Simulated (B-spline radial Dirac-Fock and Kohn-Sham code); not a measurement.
Kohn-Sham estimates against Dirac-Fock for the levels of Cf²⁹⁺

System: Cf²⁹⁺, configuration [Xe] 4f14 5d1.

The density-functional columns are spherical, spin-unpolarised Dirac-Kohn-Sham results without Breit or QED terms: −ε is minus the orbital energy of the initial state and ΔSCF the difference of two total energies. The reference in the last column comes from multi-electron Dirac-Fock with separately optimised hole states, Breit and Lamb-shift corrections added in first order. All numbers are from an atomic code on a B-spline grid, in eV; a selection of levels is shown. For the 1s level of heavy atoms much of the gap between ΔSCF and the reference is the Breit and QED part, -922.3 eV here; for other levels the error of the functional can be larger.

```csv
level,LDA −ε,LDA ΔSCF,Dirac-Fock
K (1s),135834.7,136708.3,135782.0
L1 (2s),26665.8,26848.1,26865.1
L2 (2p1/2),25841.3,26078.2,25954.3
L3 (2p3/2),20580.1,20759.3,20751.1
M1 (3s),7462.5,7527.5,7600.3
M2 (3p1/2),7077.7,7147.6,7187.5
M3 (3p3/2),5842.7,5903.0,5956.0
M4 (3d3/2),5232.0,5302.6,5318.8
M5 (3d5/2),4990.5,5058.0,5081.2
N1 (4s),2540.6,2575.3,2625.9
N2 (4p1/2),2361.9,2396.9,2435.0
N3 (4p3/2),2024.6,2056.5,2096.3
N4 (4d3/2),1740.3,1772.7,1794.9
N5 (4d5/2),1679.0,1710.7,1733.5
N6 (4f5/2),1305.2,1338.5,1339.1
N7 (4f7/2),1288.1,1321.0,1322.6
O1 (5s),1132.6,1152.8,1159.3
O2 (5p1/2),1055.5,1075.4,1071.2
O3 (5p3/2),952.6,970.8,969.2
"O4,5 (5d)",821.8,839.1,836.6
```

Values without a named source are computed, but for edge energies of neutral atoms, which are taken from tables.
